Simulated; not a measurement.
Neutral livermorium, configuration [Rn] 5f14 6d10 7s2 7p4 (a chosen configuration; the ground configuration is not known). Method: scalar-relativistic Kohn-Sham, PBE, spin-polarised, spherical densities, finite nucleus; open shells are filled with parallel spins first (spin-orbit coupling, left out, can overturn this in heavy ions); Fermi nuclear charge, rms radius 6.12 fm (estimated from 0.836 A^(1/3) + 0.57 fm); computed with a radial shooting solver on a logarithmic mesh with Libxc functionals.

Normalised radial functions P(r) = r R(r), r in bohr:

```
   r/bohr * 7s up, o 7p up (the largest magnitude, 0.791, reaches the edge; | marks zero, & curves that meet)
 0.001829                             o  *
 0.002955                             o  *
 0.004776                             |o*
 0.007718                             |&
  0.01247                           * | o
  0.02016                         *   |  o
  0.03257                          *  | o
  0.05264                           o |  *
   0.0844                         o   |    *
   0.1364                       *     | o
   0.2204                           * |   o
   0.3562                       o     |         *
   0.5757                  *          |o
   0.9303                         *   |         o
    1.503                    o        |                          *
     2.43       o                     |                    *
    3.927              o              |    *
    6.346                         o   *
    10.26                             &
```

7s up: eigenvalue -21.753 eV, 6 radial nodes at r = 0.00920, 0.0414, 0.109, 0.234, 0.471, 0.985 bohr, <r> = 1.97 bohr, 90 % of the charge inside 2.82 bohr. 7p up: eigenvalue -5.651 eV, 5 radial nodes at r = 0.0430, 0.122, 0.269, 0.559, 1.25 bohr, <r> = 3.02 bohr, 90 % of the charge inside 4.50 bohr.

Timing: the calculation behind this took 0.5 s of wall time on one thread of Arm Neoverse N1. The host was shared with other jobs, which can slow a run.
